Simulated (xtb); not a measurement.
xtb input (GFN1-xTB):

```bash
xtb mol.xyz --gfn 1 --opt tight --chrg 0 --uhf 0
```
mol.xyz:
```
2

Al    -0.00000000    -0.00000000    -1.22411171
Cl     0.00000000     0.00000000     0.93608542
```

Output:

```
-----------------------------------------------------------
     |                   =====================                   |
     |                           x T B                           |
     |                   =====================                   |
     |                         S. Grimme                         |
     |          Mulliken Center for Theoretical Chemistry        |
     |                    University of Bonn                     |
      -----------------------------------------------------------

   xtb is free software: you can redistribute it and/or modify it under
   the terms of the GNU Lesser General Public License as published by
   the Free Software Foundation, either version 3 of the License, or
   (at your option) any later version.

   xtb is distributed in the hope that it will be useful,
   but WITHOUT ANY WARRANTY; without even the implied warranty of
   MERCHANTABILITY or FITNESS FOR A PARTICULAR PURPOSE.  See the
   GNU Lesser General Public License for more details.

   Cite this work as:
   * C. Bannwarth, E. Caldeweyher, S. Ehlert, A. Hansen, P. Pracht,
     J. Seibert, S. Spicher, S. Grimme, WIREs Comput. Mol. Sci., 2020, 11,
     e01493. DOI: 10.1002/wcms.1493

   for GFN2-xTB:
   * C. Bannwarth, S. Ehlert and S. Grimme., J. Chem. Theory Comput., 2019,
     15, 1652-1671. DOI: 10.1021/acs.jctc.8b01176
   for GFN1-xTB:
   * S. Grimme, C. Bannwarth, P. Shushkov, J. Chem. Theory Comput., 2017,
     13, 1989-2009. DOI: 10.1021/acs.jctc.7b00118
   for GFN0-xTB:
   * P. Pracht, E. Caldeweyher, S. Ehlert, S. Grimme, ChemRxiv, 2019, preprint.
     DOI: 10.26434/chemrxiv.8326202.v1
   for GFN-FF:
   * S. Spicher and S. Grimme, Angew. Chem. Int. Ed., 2020, 59, 15665-15673.
     DOI: 10.1002/anie.202004239

   for ALPB and GBSA implicit solvation:
   * S. Ehlert, M. Stahn, S. Spicher, S. Grimme, J. Chem. Theory Comput.,
     2021, 17, 4250-4261. DOI: 10.1021/acs.jctc.1c00471

   for ddCOSMO and CPCM-X implicit solvation:
   * M. Stahn, S. Ehlert, S. Grimme, J. Phys. Chem. A,
     2023, XX, XXXX-XXXX. DOI: 10.1021/acs.jpca.3c04382

   for DFT-D4:
   * E. Caldeweyher, C. Bannwarth and S. Grimme, J. Chem. Phys., 2017,
     147, 034112. DOI: 10.1063/1.4993215
   * E. Caldeweyher, S. Ehlert, A. Hansen, H. Neugebauer, S. Spicher,
     C. Bannwarth and S. Grimme, J. Chem. Phys., 2019, 150, 154122.
     DOI: 10.1063/1.5090222
   * E. Caldeweyher, J.-M. Mewes, S. Ehlert and S. Grimme, Phys. Chem. Chem. Phys.
     2020, 22, 8499-8512. DOI: 10.1039/D0CP00502A

   for sTDA-xTB:
   * S. Grimme and C. Bannwarth, J. Chem. Phys., 2016, 145, 054103.
     DOI: 10.1063/1.4959605

   in the mass-spec context:
   * V. Asgeirsson, C. Bauer and S. Grimme, Chem. Sci., 2017, 8, 4879.
[...]
      -------------------------------------------------------------
                  HL-Gap            0.2876150 Eh            7.8264 eV
             Fermi-level           -0.2930503 Eh           -7.9743 eV

 SCC (total)                   0 d,  0 h,  0 min,  0.003 sec
 SCC setup                      ...        0 min,  0.000 sec (  5.241%)
 Dispersion                     ...        0 min,  0.000 sec (  1.396%)
 classical contributions        ...        0 min,  0.000 sec (  0.401%)
 integral evaluation            ...        0 min,  0.001 sec ( 38.790%)
 iterations                     ...        0 min,  0.000 sec ( 15.484%)
 molecular gradient             ...        0 min,  0.001 sec ( 34.861%)
 printout                       ...        0 min,  0.000 sec (  3.192%)

         :::::::::::::::::::::::::::::::::::::::::::::::::::::
         ::                     SUMMARY                     ::
         :::::::::::::::::::::::::::::::::::::::::::::::::::::
         :: total energy              -5.625064315997 Eh    ::
         :: gradient norm              0.000106278708 Eh/a0 ::
         :: HOMO-LUMO gap              7.826403825239 eV    ::
         ::.................................................::
         :: SCC energy                -5.628694441950 Eh    ::
         :: -> electrostatic           0.006054922954 Eh    ::
         :: repulsion energy           0.004074154188 Eh    ::
         :: dispersion energy         -0.000444028234 Eh    ::
         :: halogen bond corr.         0.000000000000 Eh    ::
         :: add. restraining           0.000000000000 Eh    ::
         :: total charge               0.000000000000 e     ::
         :::::::::::::::::::::::::::::::::::::::::::::::::::::

           -------------------------------------------------
          |                Property Printout                |
           -------------------------------------------------

    * Orbital Energies and Occupations

         #    Occupation            Energy/Eh            Energy/eV
      -------------------------------------------------------------
         1        2.0000           -0.8958641             -24.3777
         2        2.0000           -0.5265616             -14.3285
         3        2.0000           -0.4725432             -12.8586
         4        2.0000           -0.4725432             -12.8586
         5        2.0000           -0.4368578             -11.8875 (HOMO)
         6                         -0.1492428              -4.0611 (LUMO)
         7                         -0.1492428              -4.0611
         8                         -0.0958932              -2.6094
         9                         -0.0958932              -2.6094
        10                         -0.0715433              -1.9468
        11                         -0.0335231              -0.9122
        12                         -0.0335231              -0.9122
        13                         -0.0178592              -0.4860
        14                         -0.0178592              -0.4860
        15                         -0.0049753              -0.1354
        16                          0.0221942               0.6039
       ...                                ...                  ...
        18                          0.3666256               9.9764
      -------------------------------------------------------------
                  HL-Gap            0.2876150 Eh            7.8264 eV
             Fermi-level           -0.2930503 Eh           -7.9743 eV

  Mulliken/CM5 charges         n(s)   n(p)   n(d)
     1Al    0.30369  0.27276   1.961  0.475  0.260
     2Cl   -0.30369 -0.27276   1.862  5.445 -0.003

Wiberg/Mayer (AO) data.
largest (>0.10) Wiberg bond orders for each atom

 ---------------------------------------------------------------------------
     #   Z sym  total        # sym  WBO       # sym  WBO       # sym  WBO
 ---------------------------------------------------------------------------
     1  13 Al   1.231 --     2 Cl   1.231
     2  17 Cl   1.231 --     1 Al   1.231
 ---------------------------------------------------------------------------

Topologies differ in total number of bonds
Writing topology from bond orders to xtbtopo.mol

 dipole moment from electron density (au)
     X       Y       Z
   0.0000  -0.0000  -2.0252  total (Debye):    5.147

           -------------------------------------------------
          |                Geometry Summary                 |
           -------------------------------------------------

      molecular mass/u    :       62.4344761
   center of mass at/Å    :        0.0000000       0.0000000       0.0054209
  moments of inertia/u·Å² :        0.0000000E+00   0.7433478E+02   0.7433478E+02
rotational constants/cm⁻¹ :             Infinity   0.2267799E+00   0.2267799E+00

 * 1 selected distances

     #   Z          #   Z                                           value/Å
     0   0          0   0                                         0.0000000 (max)

 * 0 distinct bonds (by element types)

   Z      Z             #   av. dist./Å        max./Å        min./Å
Note: The following floating-point exceptions are signalling: IEEE_DIVIDE_BY_ZERO IEEE_DENORMAL
normal termination of xtb

optimized geometry written to: xtbopt.xyz

           -------------------------------------------------
          | TOTAL ENERGY               -5.625064315997 Eh   |
          | GRADIENT NORM               0.000106278708 Eh/α |
          | HOMO-LUMO GAP               7.826403825239 eV   |
           -------------------------------------------------

------------------------------------------------------------------------
------------------------------------------------------------------------
 total:
 SCF:
 ANC optimizer:
```
